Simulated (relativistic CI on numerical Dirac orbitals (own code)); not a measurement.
## Sensitivity of the levels of Th LXVII to α and to the nuclear radius

Method of calculation: Dirac-Coulomb-Breit CI, separate exchange-only KLI orbitals for each configuration, derivatives by finite differences, unscaled Slater integrals, QED left out (own radial code, finite nucleus).

Configuration list (outside the closed core [Ne]): 3s2.3p6.3d6, 3s2.3p5.3d7, 3s2.3p4.3d8, 3s.3p6.3d7, 3p6.3d8, 3s.3p5.3d8, 3s2.3p6.3d5.4s, 3s2.3p6.3d5.4p. Levels of other configurations are missing.

With x = (α/α₀)² − 1 an excitation energy changes as ω = ω₀ + qx; K = 2q/ω₀ is the relative enhancement. Terms are leading LS components, so labels can repeat. The field-shift factor is F = δν/δ⟨r²⟩ for the transition from the lowest level.

Lowest level 3s2.3p6.3d6 3F_4.

```
           Level  ω₀ (cm⁻¹)   q (cm⁻¹)  F (GHz/fm²)
3s2.3p6.3d6 3P_2      88530      17350       -0.721
3s2.3p6.3d6 3P_0     299587      55640         5.51
3s2.3p6.3d6 5D_3    1361819  1.485e+06         90.3
3s2.3p6.3d6 5D_4    1363656  1.465e+06         90.3
3s2.3p6.3d6 5D_1    1415915  1.495e+06         90.9
3s2.3p6.3d6 3H_6    1438191  1.435e+06         91.1
3s2.3p6.3d6 3G_5    1442637  1.448e+06         90.8
3s2.3p6.3d6 3F_2    1524199  1.475e+06         89.4
3s2.3p6.3d6 3D_3    1540089  1.471e+06         91.4
3s2.3p6.3d6 3P_0    1629764  1.468e+06         91.4
3s2.3p6.3d6 1G_4    1690263  1.478e+06         94.4
3s2.3p6.3d6 3P_1    1707156  1.503e+06         93.8
3s2.3p6.3d6 1D_2    1711577  1.503e+06         94.4
```

At this charge energies of transitions that change n are usually good to better than 1 %, and those within a shell (Δn = 0) to a few per cent.

(1) Which transition from the lowest level has the largest |K|?

Results:

(1) 3s2.3p6.3d6 5D_3 at 1361819 cm⁻¹, K = 2.18.
